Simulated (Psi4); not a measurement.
AgCl, charge -1, doublet, geometry from GFN2-xTB (such geometries of metal compounds can be far from the true shape) (the multiplicity is a formal guess) (core potentials on Ag) (a gas-phase anion, which may not be bound at this level).

Input for Psi4:
```
memory 2 GB

molecule mol {
-1 2
Ag   -0.000000   -0.000000   -0.720107
Cl    0.000000    0.000000    1.990884
}

set {
  basis def2-sv(p)
  reference uks
}

energy('blyp')
print_variables()
```

### Question
What is the computed nuclear repulsion energy (BLYP/def2-SV(P) (Psi4))?

### Answer
63.0486 Eh

### Question
What total energy does BLYP/def2-SV(P) give?

### Answer
-607.043163 Ha

### Question
Give the number of basis functions at the level BLYP/def2-SV(P).

### Answer
42

### Question
What <S^2> does BLYP/def2-SV(P) give?

### Answer
0.751

A gas-phase anion may not be bound at this level; its values then depend on the basis.

These values belong to the state on which the SCF converged, which isn't shown to be the lowest.
